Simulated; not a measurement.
CH3BO (SMILES B.[C-]#[O+]) moved off its minimum; all values from the program, cores frozen in correlated methods.
(charge 0, multiplicity 1)
```xyz
6

B     -1.29840    -0.10495    -0.39436
H     -1.89177    -0.52151     0.54109
H     -1.59700     1.03164    -0.68235
H     -1.21777    -0.85218    -1.36062
O      1.26030     0.07566     0.42802
C      0.18276     0.03312     0.06498
```

| level | largest force (eV/Å) | on atom | rms difference from CCSD(T)/cc-pVTZ (eV/Å) | dipole (D) |
|---|---|---|---|---|
| HF/def2-TZVPP | 5.75 | C6 | 1.647 | 1.68 |
| PBE/def2-TZVPP | 1.48 | B1 | 0.584 | 1.30 |
| r2SCAN/def2-TZVPP | 1.37 | B1 | 0.310 | 1.30 |
| B3LYP/def2-TZVPP | 1.19 | O5 | 0.222 | 1.41 |
| wB97M-V/def2-TZVPP | 1.65 | O5 | 0.317 | 1.62 |
| MP2/cc-pVTZ | 0.90 | B1 | 0.191 | 2.13 |
| CCSD(T)/cc-pVTZ | 0.87 | B1 | 0.000 | 1.96 |

The differences count from one level among others, with limits of its own. Forces at CCSD(T)/cc-pVTZ (eV/Å):

```json
[
 {"atom": "B1", "Fx": "0.253", "Fy": "0.283", "Fz": "-0.788"},
 {"atom": "H2", "Fx": "-0.127", "Fy": "-0.241", "Fz": "0.387"},
 {"atom": "H3", "Fx": "-0.017", "Fy": "-0.060", "Fz": "-0.051"},
 {"atom": "H4", "Fx": "-0.045", "Fy": "0.204", "Fz": "0.313"},
 {"atom": "O5", "Fx": "-0.483", "Fy": "0.125", "Fz": "-0.272"},
 {"atom": "C6", "Fx": "0.419", "Fy": "-0.310", "Fz": "0.412"}
]
```
